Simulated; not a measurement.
C₃H₉Y⁻, that is YMe3 with one electron more. The state is a doublet with charge -1. Geometry PBE-D4/def2-SVPD; atoms count from 1.

```tsv
atom	x (Å)	y (Å)	z (Å)
Y1	0.642	0.499	0.256
C2	0.765	-1.632	1.344
H3	1.257	-2.417	0.720
H4	-0.225	-2.045	1.650
H5	1.374	-1.547	2.278
C6	-1.462	1.513	0.791
H7	-2.244	1.384	0.005
H8	-1.329	2.616	0.925
H9	-1.903	1.133	1.744
C10	0.752	0.162	-2.113
H11	0.073	0.838	-2.687
H12	0.513	-0.879	-2.437
H13	1.788	0.376	-2.478
```

In the def2 sets Y takes a core potential; there is no spin–orbit coupling. The highest occupied level of the relaxed charge -1 doublet lies above zero (up to 0.64 eV). By energy differences its removal costs 0.77 eV (each at its own geometry, to the charge 0 singlet, at PBE0-D4/def2-TZVPD); the vertical value is larger still, so the positive level points to self-interaction error. No other spin state of charge -1 was run.

(1) Estimate the Mulliken populations from the PBE0/def2-TZVPD orbitals of the program.

(2) Where does the spin sit?

(3) And the Mayer bond orders between bonded heavy atoms (over 0.3)?

Answers

(1) 
| atom | charge (e) | spin (α − β) | d electrons |
| --- | --- | --- | --- |
| Y1 | 0.27 | 1.08 | 1.17 |
| C2 | -1.08 | -0.01 | – |
| H3 | 0.22 | -0.01 | – |
| H4 | 0.20 | 0.00 | – |
| H5 | 0.23 | -0.01 | – |
| C6 | -1.08 | -0.01 | – |
| H7 | 0.20 | 0.00 | – |
| H8 | 0.23 | -0.01 | – |
| H9 | 0.22 | -0.01 | – |
| C10 | -1.08 | -0.01 | – |
| H11 | 0.22 | -0.01 | – |
| H12 | 0.20 | 0.00 | – |
| H13 | 0.23 | -0.01 | – |
Mulliken values and Mayer orders depend strongly on the basis. With diffuse functions, as here, like atoms can get unlike values, and bond orders can come out too low or too high.

(2) Summed by element: Y 1.08, C -0.02, H -0.05, of 1 unpaired in all. Largest on single atoms: Y1 1.08, H11 -0.01, H3 -0.01.

(3) Y1–C2 0.71 (2.40 Å); Y1–C6 0.71 (2.40 Å); Y1–C10 0.71 (2.40 Å).
